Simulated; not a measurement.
Values are calculated unless marked as measured or tabulated.
Q: These are the eigenvalues of the occupied orbitals of an atom or ion with whole-number occupations (eV). Level of theory: scalar-relativistic Kohn-Sham, SCAN, spin-polarised, spherical densities, finite nucleus; meta-GGA in the generalised Kohn-Sham scheme; Fermi nuclear charge, rms radius of each element as measured or else 0.836 A^(1/3) + 0.57 fm (a radial shooting solver on a logarithmic mesh with Libxc functionals).

1s down: -143093.7
1s up: -143093.7
2s up: -28005.19
2s down: -28005.16
2p up: -22582.80
2p down: -22582.76
3s up: -7561.843
3s down: -7561.410
3p up: -6080.217
3p down: -6079.710
3d up: -4953.315
3d down: -4952.852
4s up: -2306.374
4s down: -2306.047
4p up: -1821.854
4p down: -1821.552
4d up: -1390.011
4d down: -1389.617
4f up: -955.9246
4f down: -955.2885
5s up: -815.5018
5s down: -813.7956
5p up: -656.4186
5p down: -654.3079
5d up: -501.1120
5d down: -498.5914
6s up: -377.5417
6s down: -375.3678
5f up: -349.1025

Which element is it, and in what charge state? The configuration may be excited. Open shells, if any, are filled with parallel spins first.

A: Z = 100, fermium, charge +18: Fm18+ in [Hg] 5f2. The list shows which subshells hold electrons but not how many an open one holds; the 1s level, -5258.6 hartree, gives Z - s = 102.6 by -(Z - s)^2/2, which with screening and relativity narrows Z to a few neighbours, and the depths of the outer levels then fix element, charge and occupations together.

The calculation behind this took 0.32 s on one thread (processor not recorded).
